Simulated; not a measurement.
A set of 12 reactions (hydrogenolysis), with CCSD(T)/CBS values in kJ/mol:

```csv
reaction,ΔE
`CC(C)(F)C=O` + H₂ → `CC(C)C=O` + H–F,-85.1
`FC/N=C/Cl` + H₂ → `C/N=C/Cl` + H–F,-87.8
`CB(C)F` + H₂ → `CBC` + H–F,133.0
`[OH][In]([OH])[Br]` + H₂ → `[OH][InH][OH]` + HBr,107.0
`CCOB(C)Cl` + H₂ → `CBCl` + `CCO`,130.3
`FB1NC1F` + H₂ → `FB1CN1` + H–F,-81.4
`O[SiH](Cl)[GeH3]` + H₂ → `Cl[SiH2][GeH3]` + H₂O,76.2
`C[CH2][SbH][SiH3]` + H₂ → `C[CH2][SbH2]` + SiH₄,15.3
`CCSC=S` + H₂ → `CSC=S` + CH₄,-62.4
`CB1N=C1C` + H₂ → `CB1C=N1` + CH₄,-34.0
`C[CH2][SbH][SiH3]` + H₂ → `[SiH3][SbH2]` + `CC`,-44.8
`O/C(=C\F)[SiH2]F` + H₂ → `F[SiH3]` + `O/C=C\F`,-14.3
```

Calculated with an electronic-structure code (gas phase, PBE0-D4/def2-TZVP geometries, no zero-point term in ΔE). CBS: MP2 limit from def2 TZ/QZ plus the TZ coupled-cluster correction, frozen cores. This one scheme is used for every species. Double bonds are as drawn, so ΔE can hold a change between cis and trans. Functionals use def2-TZVPP. B3LYP here is the variant with VWN-RPA as its local correlation; programs differ in this. Elements past krypton have def2 core potentials. For Br, Ge, In, Sb outer-core shells are correlated without core-valence functions, which leaves a few kJ/mol of doubt a bond. Scalar relativity is left out up to krypton. Each species was taken in one conformer, which may not be the lowest.

**Question.** Give the mean, mean absolute and largest difference (level minus CCSD(T)/CBS, kJ/mol) for: PBE-D4, r2SCAN-D4, B3LYP-D4, ωB97X-V, B2PLYP, r2SCAN, PBE0, MP2/def2-TZVPP, CCSD/def2-TZVPP, CCSD(T)/def2-TZVPP, HF/def2-QZVPP, HF/CBS(def2), MP2/CBS(def2), CCSD/CBS(def2). (Best estimate.)

**Answer.** Computed: 
| level | mean | mean absolute | largest |
| --- | --- | --- | --- |
| PBE-D4 | 4.4 | 6.5 | 18.3 |
| r2SCAN-D4 | 6.1 | 8.1 | 18.1 |
| B3LYP-D4 | 2.5 | 6.2 | 14.1 |
| ωB97X-V | 1.5 | 7.2 | 15.3 |
| B2PLYP | -1.7 | 6.7 | -13.5 |
| r2SCAN | 4.8 | 8.0 | 17.8 |
| PBE0 | -3.8 | 6.8 | -17.7 |
| MP2/def2-TZVPP | 2.3 | 3.6 | 6.3 |
| CCSD/def2-TZVPP | -5.1 | 5.5 | -14.1 |
| CCSD(T)/def2-TZVPP | -1.1 | 3.2 | -8.7 |
| HF/def2-QZVPP | -13.3 | 14.9 | -39.1 |
| HF/CBS(def2) | -13.3 | 14.9 | -39.0 |
| MP2/CBS(def2) | 3.4 | 6.2 | 10.5 |
| CCSD/CBS(def2) | -4.0 | 4.0 | -7.0 |

The largest T1 diagnostic in the set is 0.017, for `[OH][InH][OH]` (customary mark 0.02).

CCSD(T)/CBS is a level of theory with its own doubt, and the functionals carry their triple-zeta basis error, so these figures describe this set and don't rank the functionals.

Wall times of runs on species here (2 to 14 atoms): PBE-D4/def2-TZVPP single point (32 runs), 0.1 to 4.2 s each on 2 to 4 threads, plus one NVIDIA H100 GPU for one of the runs; r2SCAN-D4/def2-TZVPP single point (32 runs), 0.2 to 7 s each on 2 to 4 threads, plus one NVIDIA H100 GPU for one of the runs; MP2/def2-QZVPP single point (21 runs), 5.5 to 29 s each on 2 to 4 threads, plus one NVIDIA H100 GPU for one of the runs; PBE0-D4/def2-TZVP vibrational analysis (27 runs), 0.15 s to 3.3 min each on 2 to 4 threads. They ran on various AMD EPYC, Arm Neoverse and Intel Xeon processors (where recorded). Some hosts and some GPUs were shared, and the program was a development build.
